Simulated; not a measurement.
Start from `FC(S)[SeH]` and change one atom or group to get `C[SiH2]C(F)S`.

PBE0-D4/def2-TZVP geometries, multiplicity 1. Each molecule was computed in one conformer, which needn't be the lowest.

Scalar relativity is left out up to krypton.

```csv
property,`FC(S)[SeH]`
HOMO energy (B3LYP/def2-TZVPP) / eV,-6.88
size of the dipole moment (B3LYP/def2-TZVPP) / D,1.73
size of the dipole moment (PBE/def2-TZVPP) / D,1.69
HOMO energy (PBE0/def2-TZVPP) / eV,-7.12
HOMO energy (PBE/def2-TZVPP) / eV,-5.91
HOMO–LUMO gap (B3LYP/def2-TZVPP) / eV,5.93
```

(1) Give the same properties after the change, and the shifts. (Best estimate.)

Results:

(1) The calculation gave: 
| property | `C[SiH2]C(F)S` | shift |
| --- | --- | --- |
| HOMO energy (B3LYP/def2-TZVPP) / eV | -7.19 | -0.31 |
| size of the dipole moment (B3LYP/def2-TZVPP) / D | 1.75 | 0.02 |
| size of the dipole moment (PBE/def2-TZVPP) / D | 1.65 | -0.04 |
| HOMO energy (PBE0/def2-TZVPP) / eV | -7.43 | -0.31 |
| HOMO energy (PBE/def2-TZVPP) / eV | -6.19 | -0.28 |
| HOMO–LUMO gap (B3LYP/def2-TZVPP) / eV | 7.18 | 1.25 |

With PBE0 the HOMO falls by 0.31 eV and the LUMO rises by 0.94 eV, so the gap widens by about 1.25 eV. PBE moves the HOMO by -0.28 eV and ωB97M-V by -0.33 eV. The zero-point energy changes by 121.1 kJ/mol with +15 modes. Dipoles are sizes alone; their direction can turn.

B3LYP here is the variant with VWN-RPA as its local correlation; programs differ in this.

Spin–orbit coupling is left out; it splits and shifts lone-pair levels of the heavy atoms by tenths of an eV.

Positive LUMOs are unbound, so they and the gaps depend on the basis.

Wall-clock times of runs on species here (7 to 12 atoms): PBE0-D4/def2-TZVPP single point (2 runs), 2.1 to 7 s each; wB97M-V/def2-TZVPP single point (2 runs), 7 to 23 s each; B97M-V/def2-TZVPP single point (2 runs), 13 to 18 s each; PBE0-D4/def2-TZVP relaxation (2 runs), 15 s to 1.8 min each; PBE0-D4/def2-TZVP vibrational analysis (2 runs), 3.7 to 4.3 min each. They ran on 2 to 4 threads of Intel Xeon Platinum 8559C or Intel Xeon at 2.5 GHz (where recorded). Some hosts were shared, so the times are rough. The program was a development build.
